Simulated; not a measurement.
Values are calculated unless marked as measured or tabulated.
Charge is removed step by step from the 7s1/2 level of the californium ion Cf+, starting from [Rn] 5f10 7s1. Code: a radial shooting solver on a logarithmic mesh with Libxc functionals. Model: Dirac Kohn-Sham, LDA (Slater exchange, Perdew-Wang correlation), spin-unpolarised, spherical densities, finite nucleus; open shells are shared between the two j in proportion to 2j + 1; Fermi nuclear charge, rms radius 5.84 fm (estimated from 0.836 A^(1/3) + 0.57 fm).

| removed (e) | E - E(0) (eV) | eigenvalue (eV) | E minus straight line (eV) |
|---|---|---|---|
| 0 | 0.000 | -9.654 | 0.000 |
| 0.125 | 1.252 | -10.379 | -0.321 |
| 0.25 | 2.595 | -11.110 | -0.550 |
| 0.375 | 4.030 | -11.845 | -0.688 |
| 0.5 | 5.556 | -12.583 | -0.734 |
| 0.625 | 7.176 | -13.322 | -0.688 |
| 0.75 | 8.887 | -14.057 | -0.549 |
| 0.875 | 10.689 | -14.783 | -0.319 |
| 1 | 12.581 | -15.484 | 0.000 |

Removing the whole electron costs 12.581 eV by Delta-SCF, against 9.654 eV from minus the eigenvalue at the starting occupation. Slater's transition state (half an electron removed) gives 12.583 eV. Integrating minus the eigenvalue over the occupation (Janak's theorem) gives 12.581 eV. The mean slope of the eigenvalue, de/dn, is 5.83 eV per electron. Ionisation energy of Cf+ in the NIST Atomic Spectra Database: 12.0 eV (semi-empirical).

Beside tabulated values, note that spin-unpolarised runs miss the spin-polarisation part of the exchange energy of open shells.

Time and hardware: 9 timed runs behind this needed 0.26 to 0.27 s of wall time each (median 0.27 s), on one thread (processor not recorded).
